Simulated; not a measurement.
Molecule: C6H8 (charge 0, singlet). SMILES: C1CC2=C1CC2

Atoms: C1, C2, C3, C4, C5, C6, H7, H8, H9, H10, H11, H12, H13, H14. Bonds: C1-C2, C1-C4, C1-H7, C1-H8, C2-C3, C2-H9, C2-H10, C3-C4, C3-C6, C4-C5, C5-C6, C5-H11, C5-H12, C6-H13, C6-H14.

Optimised bond lengths (Å) and angles (degrees) at several levels: PBE/def2-TZVP with the program; PBE0/def2-TZVP with the program; wB97X-V/def2-TZVP with the program.

```tsv
coordinate	PBE/def2-TZVP	PBE0/def2-TZVP	wB97X-V/def2-TZVP
C1-C2	1.603	1.591	1.595
C1-C4	1.530	1.520	1.528
C1-H7	1.101	1.094	1.094
C3-C4	1.326	1.313	1.312
C2-C1-C4	84.8	84.8	84.7
C2-C1-H7	114.3	114.4	114.4
C4-C1-H7	116.7	116.6	116.5
H7-C1-H8	108.6	108.6	109.0
C1-C4-C3	95.2	95.2	95.3
```
